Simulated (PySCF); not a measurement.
Dipole moment and polarisability of cyclo-(Me2SnCH2)2

Compound: cyclo-(Me2SnCH2)2, C6H16Sn2.
Structure used (PBE0-D3(BJ)/def2-SVP), in Å, numbered top down from 1:
```xyz
24
C6H16Sn2 angstrom
Sn     1.2586    0.3530   -0.8408
C      1.7242    2.3449   -1.5213
C      2.7553   -1.0556   -1.4908
C      0.7780    0.2473    1.2893
Sn    -1.2739   -0.3585    0.8409
C     -2.7629    1.0636    1.4783
C     -1.7445   -2.3478    1.5261
C     -0.7923   -0.2572   -1.2879
H      2.6828    2.6773   -1.0972
H      0.9372    3.0449   -1.2060
H      1.7959    2.3638   -2.6185
H      2.7633   -1.1183   -2.5887
H      2.5373   -2.0523   -1.0813
H      3.7519   -0.7411   -1.1486
H      1.3606   -0.5022    1.8468
H      0.8600    1.2137    1.8104
H     -2.4864    2.0730    1.1420
H     -3.7438    0.8050    1.0540
H     -2.8406    1.0648    2.5753
H     -1.7624   -2.3769    2.6253
H     -2.7279   -2.6632    1.1486
H     -0.9844   -3.0556    1.1656
H     -0.8762   -1.2203   -1.8148
H     -1.3674    0.4972   -1.8469
```

Level: wB97X-D/def2-SVPD (PySCF), static field, nuclei fixed, core orbitals frozen in the response. The polarisability tensor in these axes (au):

```
x   167.78   4.95 -26.95
y     4.95 149.93  -7.82
z   -26.95  -7.82 143.60
```

Diagonalise the tensor; give its mean and Δα, where Δα² is half the sum of the squared differences of the eigenvalues.

Principal values 125.50, 148.66 and 187.14 au; mean 153.77 au = 22.79 Å³ = 25.35 × 10⁻⁴⁰ C²·m²/J; Δα = 53.93 au (35 % of the mean).

What is the dipole moment?

0.00 D at this geometry.

Find the Langevin capture rate constant for H3O+ (19.018 u) meeting this molecule (327.930 u), k = 2.342 × 10⁻⁹ cm³/s × √(α in Å³ / reduced mass in u).

The reduced mass is 17.98 u, so k = 2.64 × 10⁻⁹ cm³/s.

What molar refraction does this α imply?

Lorentz–Lorenz: R = (4π/3)N_A α = 2.5225 cm³/(mol·Å³) × 22.79 Å³ = 57.5 cm³/mol, in the limit of long wavelengths.

Give the principal axes and the span of the nuclei along them.

Largest value along (0.81, 0.22, -0.54), where the nuclei span 6.96 Å; middle along (-0.28, 0.96, -0.02), 5.38 Å; least along (0.52, 0.16, 0.84), 4.35 Å. The response follows the extents in order.

Refractivity n − 1 of an ideal gas of it at 273.15 K and 1 atm, from the electronic α?

N = p/kT = 2.6868 × 10¹⁹ cm⁻³, so n − 1 = 2π × N × 22.79 × 10⁻²⁴ cm³ = 3847 × 10⁻⁶ at long wavelengths.

One conformer (not necessarily the lowest) at the PBE0-D3(BJ)/def2-SVP geometry, without solvent, vibrations or thermal averaging. Atoms past krypton carry effective core potentials; spin–orbit coupling is left out.

The run behind these numbers computed excited states as well. The run took 2.6 min of wall time (with the writing of density and orbital grids) on an Arm Neoverse V2 with one thread, shared host with 32 logical CPUs at a one-minute load of 14, and the process peaked at 1.8 GiB of memory.
